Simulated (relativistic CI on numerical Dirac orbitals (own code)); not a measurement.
# Energy levels of Hs LXXXVI

These numbers are calculated, not measured: Dirac-Coulomb-Breit CI, separate exchange-only KLI orbitals for each configuration, model QED, unscaled Slater integrals (own radial code, finite nucleus).

Configuration list (outside the closed core [Ne]): 3s2 3p6 3d5, 3s2 3p5 3d6, 3s2 3p4 3d7, 3s 3p6 3d6, 3p6 3d7, 3s 3p5 3d7, 3s2 3p6 3d4 4s, 3s2 3p6 3d4 4p, 3s2 3p4 3d6 4s, 3s2 3p5 3d5 4s, 3s2 3p6 3d4 4f, 3s2 3p6 3d3 4s2, 3s2 3p6 3d4 5s, 3p6 3d6 4s, 3p6 3d5 4s2. Levels of other configurations are missing.

The lowest level is 3s2 3p6 3d5 2D_5/2, with 29 % of that term; Hund's rules for 3s2 3p6 3d5 give 6S with J = 5/2, of which the calculation keeps J, while another term leads.

```tsv
No.	Configuration	Term	J	E (eV)	%	Next component (%)	jj configuration (%)
1	3s2 3p6 3d5	2D	5/2	0.000	29	21 2F	3d5/2 (100)
2	3s2 3p6 3d5	6S	5/2	399.708	26	26 4P	3d3/2^3 3d5/2^2 (100)
3	3s2 3p6 3d5	2H	11/2	414.291	49	26 4G	3d3/2^3 3d5/2^2 (100)
4	3s2 3p6 3d5	4G	7/2	415.569	28	28 2F	3d3/2^3 3d5/2^2 (100)
5	3s2 3p6 3d5	4D	3/2	421.170	36	24 4P	3d3/2^3 3d5/2^2 (100)
6	3s2 3p6 3d5	2G	9/2	426.663	39	23 4F	3d3/2^3 3d5/2^2 (100)
7	3s2 3p6 3d5	2D	5/2	435.036	44	22 2F	3d3/2^3 3d5/2^2 (100)
8	3s2 3p6 3d5	2G	7/2	441.375	38	38 2F	3d3/2^3 3d5/2^2 (100)
9	3s2 3p6 3d5	2S	1/2	446.661	38	28 4P	3d3/2^3 3d5/2^2 (99)
10	3s2 3p6 3d5	2D	3/2	476.634	69	13 4F	3d3/2^3 3d5/2^2 (99)
11	3s2 3p6 3d5	6S	5/2	814.256	41	26 4G	3d3/2^2 3d5/2^3 (99)
12	3s2 3p6 3d5	4G	11/2	825.183	52	48 2I	3d3/2^2 3d5/2^3 (100)
13	3s2 3p6 3d5	4D	7/2	828.042	53	43 4G	3d3/2^2 3d5/2^3 (100)
14	3s2 3p6 3d5	4G	9/2	829.701	66	33 2G	3d3/2^2 3d5/2^3 (100)
15	3s2 3p6 3d5	2I	13/2	830.446	100		3d3/2^2 3d5/2^3 (100)
16	3s2 3p6 3d5	4D	1/2	842.996	80	20 2S	3d3/2^2 3d5/2^3 (100)
17	3s2 3p6 3d5	2F	5/2	843.830	43	34 4D	3d3/2^2 3d5/2^3 (100)
18	3s2 3p6 3d5	4P	3/2	843.832	54	36 4F	3d3/2^2 3d5/2^3 (100)
19	3s2 3p6 3d5	2H	9/2	850.778	54	46 4F	3d3/2^2 3d5/2^3 (100)
20	3s2 3p6 3d5	2G	7/2	854.446	61	35 2F	3d3/2^2 3d5/2^3 (100)
21	3s2 3p6 3d5	2D	3/2	859.071	80	19 4D	3d3/2^2 3d5/2^3 (99)
22	3s2 3p6 3d5	4F	5/2	861.424	66	27 2D	3d3/2^2 3d5/2^3 (100)
23	3s2 3p6 3d5	2G	7/2	869.946	50	30 2F	3d3/2^2 3d5/2^3 (100)
24	3s2 3p6 3d5	4P	1/2	872.057	52	46 2P	3d3/2^2 3d5/2^3 (99)
25	3s2 3p6 3d5	2G	9/2	884.856	82	10 4F	3d3/2^2 3d5/2^3 (100)
26	3s2 3p6 3d5	2P	3/2	912.614	74	23 2D	3d3/2^2 3d5/2^3 (100)
27	3s2 3p6 3d5	2D	5/2	920.685	84	9 2F	3d3/2^2 3d5/2^3 (100)
28	3p5 3d6(3F)	4G°	11/2	927.955	44	23 6F°	3p3/2^3 3d5/2^2 (99)
29	3p5 3d6(1D)	2D°	5/2	943.018	32	22 4P°	3p3/2^3 3d5/2^2 (100)
30	3p5 3d6(3F)	4F°	9/2	945.067	39	27 2G°	3p3/2^3 3d5/2^2 (99)
```

Energies count from the lowest computed level; ° marks odd parity. Percentages are summed over parent terms; the parents shown are those of the largest component, closed shells are left out there. Filled j subshells are mostly left out of the jj labels.

The mean weight of the leading LS term, summed over parents, in these 30 levels is 53 %, and that of the leading jj configuration (from the same eigenvectors) 100 %, so jj coupling describes them better and the LS labels are nominal.

At this charge energies of transitions that change n are usually good to better than 1 %, and those within a shell (Δn = 0) to a few per cent.

LS names give the leading component of a level, which can be under half, so a name can repeat, a term be missing and a line seem to break the LS rules.

The calculation behind this took 1.6 s on one thread (processor not recorded).
